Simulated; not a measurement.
The numbers below are computed, except where a source is named.
Rh+, 44 electrons, occupied as [Kr] 4d8 (the NIST ground configuration).

Code: a radial shooting solver on a logarithmic mesh with Libxc functionals. Model: Dirac Kohn-Sham, LDA (Slater exchange, Perdew-Zunger correlation), spin-unpolarised, spherical densities, finite nucleus; open shells fill j = l - 1/2 first; Fermi nuclear charge, rms radius 4.4945 fm.

Energy parts (hartree):
| part | energy |
|---|---|
| total | -4780.04955 |
| kinetic | 4981.81702 |
| electron-nucleus | -11564.51666 |
| Hartree | 1936.59175 |
| exchange-correlation | -133.94166 |

Orbitals (lengths in bohr, moments of r in powers of bohr; <r^-3> diverges for s and p1/2; r(90%) holds 90 % of the orbital's charge):
orbital,occ.,eigenvalue (hartree),<r^4>,<r^2>,<r^-3>,r(90%)
1s1/2,2,-845.3538,5.385e-06,0.001441,-,0.0586
2s1/2,2,-122.7966,0.0009713,0.02373,-,0.219
2p1/2,2,-113.7914,0.0006364,0.01779,-,0.197
2p3/2,4,-108.4852,0.0007246,0.01913,3018,0.204
3s1/2,2,-22.15498,0.04733,0.1753,-,0.577
3p1/2,2,-18.62606,0.04755,0.1712,-,0.579
3p3/2,4,-17.71286,0.05286,0.1808,527.2,0.595
3d3/2,4,-11.43852,0.05020,0.1626,79.61,0.586
3d5/2,6,-11.25823,0.05192,0.1655,75.34,0.591
4s1/2,2,-3.31482,1.804,1.090,-,1.43
4p1/2,2,-2.24004,2.664,1.292,-,1.57
4p3/2,4,-2.09491,3.012,1.371,83.67,1.62
4d3/2,4,-0.51666,17.45,2.890,6.786,2.49
4d5/2,4,-0.50179,18.58,2.977,6.322,2.52
5s1/2,0,-0.40814,147.4,9.706,-,4.31
5p1/2,0,-0.23909,392.8,15.54,-,5.51
5p3/2,0,-0.22978,438.0,16.43,5.393,5.67

The highest occupied level is 4d5/2 at -13.654 eV. The electron density at the nucleus is 1.205e+05 e/bohr^3.

Time and hardware: the calculation behind this needed 0.14 s (wall time) on one thread (processor not recorded).
